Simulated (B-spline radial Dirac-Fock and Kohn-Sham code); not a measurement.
## Photoemission from Db at 1490 eV, detector at θ = 54.7°, φ = 0°

System: neutral dubnium, [Rn] 5f14 6d3 7s2 (predicted ground configuration). Model: Dirac-Hartree-Slater photoionisation with a Latter tail; cross sections with all multipoles, angular parameters from the dipole term and its interference with E2. Program: a radial B-spline solver. Thresholds are orbital energies of the model. For linearly polarised light dσ/dΩ = σ/(4π) [1 + β P₂(cos θ) + (δ + γ cos²θ) sin θ cos φ], with θ from the polarisation vector and φ the angle between the beam and the projection of the electron momentum on the plane normal to the polarisation. The dipole factor is 1 + βP₂ and the non-dipole term is the rest of the bracket. Open shells are filled statistically over j.

| subshell | threshold (eV) | σ (kb) | β | γ | δ | dipole factor | non-dipole term | dσ/dΩ (kb/sr) |
| --- | --- | --- | --- | --- | --- | --- | --- | --- |
| 4d3/2 | 1281.2 | 171 | -0.25 | -0.08 | 0.212 | 1.000 | +0.150 | 15.7 |
| 4d5/2 | 1193.3 | 282 | 0.18 | 0.04 | 0.215 | 1.000 | +0.188 | 26.7 |
| 4f5/2 | 760.6 | 586 | 0.64 | -0.09 | 0.010 | 1.001 | -0.016 | 45.9 |
| 4f7/2 | 735.3 | 750 | 0.70 | -0.09 | 0.014 | 1.001 | -0.014 | 58.9 |
| 5s | 562.3 | 11.4 | 0.90 | 0.73 | 0.011 | 1.001 | +0.207 | 1.10 |
| 5p1/2 | 473.0 | 7.92 | 0.61 | 0.79 | 0.013 | 1.001 | +0.227 | 0.773 |
| 5p3/2 | 334.6 | 44.3 | 0.90 | 0.39 | 0.022 | 1.001 | +0.123 | 3.97 |
| 5d3/2 | 203.0 | 49.3 | 0.71 | 0.21 | 0.015 | 1.001 | +0.070 | 4.20 |
| 5d5/2 | 182.7 | 75.0 | 1.15 | 0.18 | 0.006 | 1.001 | +0.054 | 6.29 |
| 5f5/2 | 32.53 | 64.4 | 1.01 | -0.01 | 0.025 | 1.001 | +0.016 | 5.21 |
| 5f7/2 | 28.93 | 80.8 | 1.04 | -0.02 | 0.028 | 1.001 | +0.018 | 6.55 |
| 6s | 89.04 | 2.89 | 1.07 | 0.73 | 0.006 | 1.001 | +0.204 | 0.277 |
| 6p1/2 | 60.07 | 1.84 | 0.90 | 0.86 | -0.018 | 1.001 | +0.219 | 0.178 |
| 6p3/2 | 36.04 | 7.56 | 1.03 | 0.37 | 0.006 | 1.001 | +0.106 | 0.666 |
| 6d3/2 | 5.95 | 1.09 | 0.82 | 0.18 | 0.002 | 1.001 | +0.052 | 0.0910 |
| 6d5/2 | 4.60 | 1.40 | 1.23 | 0.14 | 0.000 | 1.001 | +0.038 | 0.116 |
| 7s | 8.01 | 0.294 | 1.09 | 0.72 | 0.005 | 1.001 | +0.202 | 0.0282 |

Values without a named source are computed, but for edge energies of neutral atoms, which are taken from tables.
